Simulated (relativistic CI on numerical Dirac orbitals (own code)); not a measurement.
**What each ingredient does to the levels of Th LXXXIII**

Base calculation: Dirac-Coulomb-Breit CI, orbitals from a KLI potential per configuration, model QED (radiative potential, 1s self-energy scaled to tabulated hydrogen-like ionisation energies), unscaled Slater integrals.

CI space (outside the closed core 1s2): 2s²2p⁴, 2s2p⁵, 2p⁶, 2s²2p³3s, 2s²2p³3p, 2p⁵3s, 2s²2p³3d, 2p⁵3p, 2p⁵3d, 2s2p⁴3s, 2s2p⁴3p, 2s2p⁴3d, 2s²2p³4s, 2s²2p³4p, 2s²2p³4d, 2s²2p³4f. Levels of other configurations are missing.

Variants: (1) P86 correlation estimate; (2) Breit term removed; (3) one mean potential for all configurations. Shifts of the energy above 2s²2p⁴ ³P2, in eV, for the lowest level and the first level of each name with at least 55 % of one term (blank where a level changes its place among those of its configuration and J or its character, or is not in the variant):

| Level | Base | Δ(1) | Δ(2) | Δ(3) |
| --- | --- | --- | --- | --- |
| 2s²2p⁴ ³P2 | 0.0 | 0.0 | 0.0 | 0.0 |
| 2s²2p⁴ ¹S0 | 82.7 | 0.0 | -16.5 | 0.0 |
| 2s²2p⁴ ³P1 | 3543.3 | 0.0 | +30.9 | +0.1 |
| 2s²2p⁴ ¹D2 | 3560.9 | 0.0 | +45.7 | +0.2 |
| 2s2p⁵ ³P°2 | 4106.2 | 0.0 | +4.8 | +0.4 |
| 2s2p⁵ ¹P°1 | 4219.9 | 0.0 | -1.7 | +0.4 |
| 2s²2p⁴ ³P0 | 7151.1 | 0.0 | +64.0 | +0.3 |
| 2s2p⁵ ³P°0 | 7669.4 | 0.0 | +33.3 | +0.4 |
| 2s2p⁵ ³P°1 | 7712.4 | 0.0 | +43.5 | +0.4 |
| 2p⁶ ¹S0 | 8375.3 | 0.0 | -1.0 | +0.9 |
| 2s²2p³3p ³P0 | 14006.9 | +1.3 | +15.3 | -2.3 |
| 2s²2p³3d ³P°0 | 14106.9 | +1.1 | +14.7 | -3.3 |
| 2s²2p³3s ³S°1 | 16286.4 | +1.3 | +61.8 | -0.8 |
| 2s²2p³3s ³D°3 | 16293.4 | +1.3 | +81.5 | -0.8 |
| 2s²2p³3s ¹D°2 | 16306.1 | +1.3 | +78.8 | -0.8 |
| 2s²2p³3s ³P°0 | 16370.6 | +1.3 | +53.8 | -1.5 |
| 2s²2p³3s ³P°1 | 16374.0 | +1.3 | +56.7 | -1.4 |
| 2s²2p³3p ³D1 | 16530.6 | +1.3 | +48.4 | -1.4 |
| 2s2p⁴3s ⁵P3 | 16757.1 | +1.3 | +38.4 | -1.6 |
| 2s2p⁴3s ³P2 | 16799.3 | +1.3 | +35.4 | -1.5 |
| 2s2p⁴3s ³S1 | 16905.4 | +1.3 | +17.5 | -2.2 |
| 2s2p⁴3s ¹S0 | 16958.4 | +1.3 | +13.9 | -2.1 |

At this charge energies of transitions that change n are usually good to better than 1 %, and those within a shell (Δn = 0) to a few per cent.

Ionisation energy from the two ground configurations alone: base 24931.1 eV; Breit term removed 24964.4 eV. The NIST ASD value (theoretical) is 24940 eV.

LS names give the leading component of a level, which can be under half, so a name can repeat, a term be missing and a line seem to break the LS rules.

Cost: 4 timed runs behind this needed 0.4 to 1.1 s of wall time each, on one thread (processor not recorded).
